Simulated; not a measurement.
Cost and result for the atomization energy of CH₆FNSi, SMILES `CN[SiH2]F` (10 atoms, 9 bonds).

Cartesian coordinates in Å:
```
C 1.407 -0.040 -0.047
N 0.121 0.588 0.174
Si -1.382 -0.184 0.066
F -1.892 -0.458 -1.432
H 1.803 0.142 -1.052
H 1.311 -1.121 0.077
H 2.146 0.306 0.681
H 0.148 1.595 0.156
H -1.268 -1.525 0.686
H -2.394 0.697 0.690
```

Charge 0, multiplicity 1. All single points use the PBE0-D4/def2-TZVP geometry. It is one conformer, not always the lowest. Program: an electronic-structure code. Hardware: A = 2 threads of an AMD EPYC 7R13 on a shared host; B = 2 threads of an AMD EPYC 7R13 on a shared host and a share of an NVIDIA H100 80 GB. Times are those of one run each, without the atoms' runs, and a repeat can differ threefold. Electronic energies, without spin–orbit coupling; frozen cores. CCSD(T)/CBS extrapolates def2-TZVPP and def2-QZVPP, and its time is that of the two runs behind it. T1 = 0.011. B3LYP takes the VWN-RPA correlation (the form of Gaussian; ORCA's B3LYP/G).

CCSD(T)/CBS is a level of theory with its own doubt, some kJ/mol a heavy atom from the limit and from the frozen cores, so smaller differences don't rank the functionals.

| level | functions | wall time |
| --- | --- | --- |
| PBE-D4/def2-TZVPP (with forces) [A] | 219 | 2.3 s |
| PBE0-D4/def2-TZVPP [A] | 219 | 2.8 s |
| r2SCAN-D4/def2-TZVPP (with forces) [A] | 219 | 4.4 s |
| B3LYP-D4/def2-TZVPP (with forces) [A] | 219 | 4.4 s |
| B2PLYP/def2-TZVPP [A] | 219 | 4.7 s |
| ωB97X-V/def2-TZVPP [A] | 219 | 6.5 s |
| CCSD(T)/def2-TZVPP [B] | 219 | 8.5 s |
| ωB97M-V/def2-TZVPP (with forces) [A] | 219 | 9.5 s |
| CCSD(T)/def2-QZVPP [B] | 421 | 20 s |
| CCSD(T)/CBS(def2) | – | 29 s |

(1) What atomization energy does each give, and how far from CCSD(T)/CBS? (An estimate is asked.)

Answers

(1) The program gave:
```csv
level,atomization (kcal/mol),difference from CCSD(T)/CBS,per bond
PBE-D4/def2-TZVPP (with forces) [A],874.8,5.7,0.6
PBE0-D4/def2-TZVPP [A],861.5,-7.6,-0.8
r2SCAN-D4/def2-TZVPP (with forces) [A],864.0,-5.1,-0.6
B3LYP-D4/def2-TZVPP (with forces) [A],868.4,-0.7,-0.1
B2PLYP/def2-TZVPP [A],859.5,-9.6,-1.1
ωB97X-V/def2-TZVPP [A],871.0,1.9,0.2
CCSD(T)/def2-TZVPP [B],844.9,-24.2,-2.7
ωB97M-V/def2-TZVPP (with forces) [A],870.0,0.9,0.1
CCSD(T)/def2-QZVPP [B],859.6,-9.5,-1.1
CCSD(T)/CBS(def2),869.1,0.0,0.0
```

The D4 term adds +6.1 kcal/mol with B3LYP and +3.2 kcal/mol with PBE0; it sums over pairs of atoms, weighted by their polarisabilities, and B3LYP, whose exchange is more repulsive, gets the larger term. From PBE to PBE0 (25 % exact exchange), in def2-TZVPP and without D4, the atomization energy moves by −12.7 kcal/mol: exact exchange takes away binding that semilocal exchange gives to molecules. In def2-TZVPP, CCSD(T) changes the Hartree–Fock value by +208.8 kcal/mol (the triples alone add +10.2 kcal/mol) and MP2 changes it by +218.9 kcal/mol; breaking electron pairs costs correlation energy, which Hartree–Fock lacks.
